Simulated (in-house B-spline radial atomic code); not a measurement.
Radial electron density of the uranium ion U⁺, [Rn] 5f3 7s2. Method: scalar-relativistic (X2C) BHandHLYP, spin-polarised, spherical fractional occupations, Fermi nucleus of rms radius 5.8571 fm. Calculated with an all-electron radial atomic-structure program (B-spline basis).

Caution: exact exchange at fractional occupations of open shells leaves self-interaction of up to several eV.

One-electron X2C: radii and densities carry no picture-change correction, so inner-shell <1/r> comes out high (for 1s by about 2 % at Z = 33, 5 % at 54, 10 % at 75, 30 % at 118) and <r> low.

Columns: r (bohr), 4πr²n(r) (electrons per bohr), bar.

```
0.000217    6.298 ##
0.000275    8.484 ##
0.000347    11.27 ###
0.000439     14.9 ####
0.000555    19.56 #####
0.000702     25.5 ######
0.000887    32.94 ########
 0.00112    42.13 ##########
 0.00142     53.5 #############
 0.00179    66.61 ################
 0.00227     81.9 ####################
 0.00286    97.95 ########################
 0.00362    114.3 ############################
 0.00458    128.7 ################################
 0.00578    138.8 ##################################
 0.00731    142.3 ###################################
 0.00924    138.2 ##################################
  0.0117    128.2 ################################
  0.0148    118.2 #############################
  0.0187    117.1 #############################
  0.0236    131.2 ################################
  0.0298    157.1 #######################################
  0.0377    178.6 ############################################
  0.0477    176.3 ###########################################
  0.0603    153.5 ######################################
  0.0762    141.6 ###################################
  0.0963    159.6 #######################################
   0.122    173.3 ###########################################
   0.154    143.6 ###################################
   0.195    107.4 ##########################
   0.246    114.8 ############################
   0.311    123.3 ##############################
   0.393    88.15 ######################
   0.497    50.26 ############
   0.628    39.77 ##########
   0.794    33.06 ########
       1    21.29 #####
    1.27    13.32 ###
     1.6    9.179 ##
    2.03    5.171 #
    2.56    2.405 #
    3.24    1.209 
    4.09   0.6712 
    5.18   0.2738 
    6.54  0.06503 
    8.27 0.007453 
    10.5 0.0003366 
    13.2 6.067e-06
```

On this grid the curve has 4 maxima, near 0.00731, 0.0377, 0.122, 0.311 bohr.

The 5f up radial function P(r) = rR(r), positive near the nucleus:

```json
{"r (bohr)": "0.0187", "P": "0.001067"}
{"r (bohr)": "0.0298", "P": "0.00511"}
{"r (bohr)": "0.0477", "P": "0.02211"}
{"r (bohr)": "0.0762", "P": "0.07937"}
{"r (bohr)": "0.122", "P": "0.2176"}
{"r (bohr)": "0.195", "P": "0.3919"}
{"r (bohr)": "0.311", "P": "0.3371"}
{"r (bohr)": "0.497", "P": "-0.1671"}
{"r (bohr)": "0.794", "P": "-0.75"}
{"r (bohr)": "1.27", "P": "-0.8383"}
{"r (bohr)": "2.03", "P": "-0.5235"}
{"r (bohr)": "3.24", "P": "-0.2073"}
{"r (bohr)": "5.18", "P": "-0.04793"}
{"r (bohr)": "8.27", "P": "-0.004618"}
```

Timing: the calculation behind this took 0.56 s (wall time) on one thread (processor not recorded).
